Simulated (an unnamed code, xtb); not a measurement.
**Ranking isomers of C3H6OSi**

3 gas-phase structures of C3H6OSi, from a drawn sample of its isomers (lower ones may exist). Each was relaxed with GFN2-xTB; where two conformers were screened, the lower at r2SCAN-D4/def2-SVP is listed:

A. `O=C/C=C\[SiH3]`, a singlet
B. `O=C/C=C/[SiH3]`, a singlet
C. `C=C([SiH3])C=O`, a singlet

Task: Estimate their order in r2SCAN-D4/def2-SVP energy at these geometries, lowest first.

Result: Calculated order at r2SCAN-D4/def2-SVP: C (0.0), B (1.3), A (1.8) kcal/mol. Less than 1 kcal/mol parts B and A, so the order within that pair means little.

Energies above the lowest of each column, in kcal/mol; the last columns are at B3LYP-D3(BJ)/def2-SVP geometries:

| structure | GFN2-xTB | HF/STO-3G | r2SCAN-D4/def2-SVP | B3LYP-D3(BJ)/def2-SVP | CCSD(T)/def2-SVP + ΔMP2/def2-TZVPP |
| --- | --- | --- | --- | --- | --- |
| C | 2.7 | 1.4 | 0.0 | 0.0 | 0.0 |
| B | 4.1 | 0.0 | 1.3 | 1.6 | 1.2 |
| A | 0.0 | 4.1 | 1.8 | 1.0 | 2.0 |

CCSD(T)/def2-SVP + ΔMP2/def2-TZVPP puts C lowest; GFN2-xTB picks A, HF/STO-3G picks B. Flexible structures stand in one conformer each, not always the lowest. ΔMP2 is the change of the MP2 energy from the smaller to the larger basis.

Programs: unnamed code, xtb 6.7.1.

Wall-clock times with 11 atoms in the input: unnamed code (18 runs), 0.1 to 67 s each. They ran on 2 threads of Intel Xeon 6975P-C (Granite Rapids). The times give a sense of scale. The hosts were shared with other jobs. The unnamed code was a development build.
